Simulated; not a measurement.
Results of a calculation; reference values are marked as such.
All-electron atom: Kr+ in [Ar] 3d10 4s2 4p5 (the NIST ground configuration).

Code: a radial shooting solver on a logarithmic mesh with Libxc functionals. Model: Dirac Kohn-Sham, LDA (Slater exchange, Perdew-Wang correlation), spin-unpolarised, spherical densities, point nucleus; open shells are shared between the two j in proportion to 2j + 1.

Energy parts (eV):
| part | energy |
|---|---|
| total | -75825.241 |
| kinetic | 77842.145 |
| electron-nucleus | -182908.874 |
| Hartree | 31765.334 |
| exchange-correlation | -2523.846 |

Orbitals (lengths in bohr, moments of r in powers of bohr):
| orbital | occ. | eigenvalue (eV) | <1/r> |
|---|---|---|---|
| 1s1/2 | 2 | -14142.60 | 36.72 |
| 2s1/2 | 2 | -1872.894 | 8.215 |
| 2p1/2 | 2 | -1695.219 | 8.192 |
| 2p3/2 | 4 | -1641.491 | 7.907 |
| 3s1/2 | 2 | -274.8554 | 2.710 |
| 3p1/2 | 2 | -212.0984 | 2.598 |
| 3p3/2 | 4 | -204.1716 | 2.529 |
| 3d3/2 | 4 | -94.3349 | 2.283 |
| 3d5/2 | 6 | -93.0292 | 2.265 |
| 4s1/2 | 2 | -34.1465 | 0.8736 |
| 4p1/2 | 1.66667 | -20.1931 | 0.7367 |
| 4p3/2 | 3.33333 | -19.4577 | 0.7193 |
| 4d3/2 | 0 | -3.7403 | 0.3530 |
| 4d5/2 | 0 | -3.7139 | 0.3505 |
| 4f5/2 | 0 | -0.8716 | 0.06731 |
| 4f7/2 | 0 | -0.8716 | 0.06731 |
| 5s1/2 | 0 | -5.8006 | 0.2932 |
| 5p1/2 | 0 | -3.4668 | 0.2251 |
| 5p3/2 | 0 | -3.3917 | 0.2210 |

The highest occupied level is 4p3/2 at -19.458 eV. The density falls to 0.001 e/bohr^3 at r = 3.73 bohr. Summed over all electrons, <r^2> = 31.50 bohr^2, which gives a Langevin (diamagnetic) susceptibility term of -24.9 x 10^-6 cm^3/mol.

Run on one thread of a shared host, so times are rough (Arm Neoverse V2): 0.12 s of CPU time, 0.12 s wall, 14 iterations on 2602 mesh points.
